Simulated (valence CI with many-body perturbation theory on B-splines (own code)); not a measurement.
Hs LXXVIII: key properties

Level of theory: relativistic CI+MBPT: three valence electrons over a frozen Dirac-Fock core [Ar] 3d10, radial functions for each j: 11 s, 11 p, 10 d, 8 f, 5 g, 2 h, with the one-electron correlation potential Σ1 (screened to all orders), the two-electron term Σ2, the three-electron term Σ3, Breit, model QED; selected single and double excitations, second order for the rest, scaled by the run's own slope (own B-spline code, finite nucleus).

The last digits are not significant, and no measured levels were compared; by estimate large intervals hold to a few tenths of a per cent, small ones and those within an open d or f shell to about a per cent.

Levels are named by their leading jj configuration (3d3/2^4 stands for four electrons in 3d with j = 3/2), which in mixed levels can hold well under half, so a name can repeat and another be missing.

Rates and lifetimes use the calculated energies. Strong lines usually hold to 10 to 20 %, long lifetimes can be off by a factor of two.

(1) What is the ground level?

(2) Where does the other parity begin?

(3) Among levels below 23708 × 10³ cm⁻¹, which E1 lines absorb most strongly from the ground level?

(4) What is the ionisation energy?

(5) Name the longest-lived excited levels whose lifetime is computed, and their main decay.

Answers

(1) (4s^2 4p1/2) J=1/2, composition 100 % 4s²4p ²P°, g = 0.646.

(2) At (4s 4p1/2^2) J=1/2, 1606.8 × 10³ cm⁻¹.

(3) to (4s^2 4d3/2) J=3/2 at 1.159 nm, f = 1.21; to (4s 4p1/2 4p3/2) J=3/2 at 1.258 nm, f = 0.633; to (4s 4p1/2 4p3/2) J=1/2 at 1.254 nm, f = 0.549.

(4) 6952.5 eV; NIST lists 6950 ± 120 eV (theoretical).

(5) (4s 4p3/2 4d5/2) J=9/2 at 17319 × 10³ cm⁻¹ lives 296 ps, mostly by M1 to (4s 4p1/2 4d5/2) J=7/2; (4s^2 4p3/2) J=3/2 at 6272.2 × 10³ cm⁻¹ lives 166 ps, mostly by E1 to (4s 4p1/2^2) J=1/2.

The run behind this needed 84 s (wall time) on one thread of AMD EPYC 7R43 (Zen 3). The host was shared, so the time is rough.
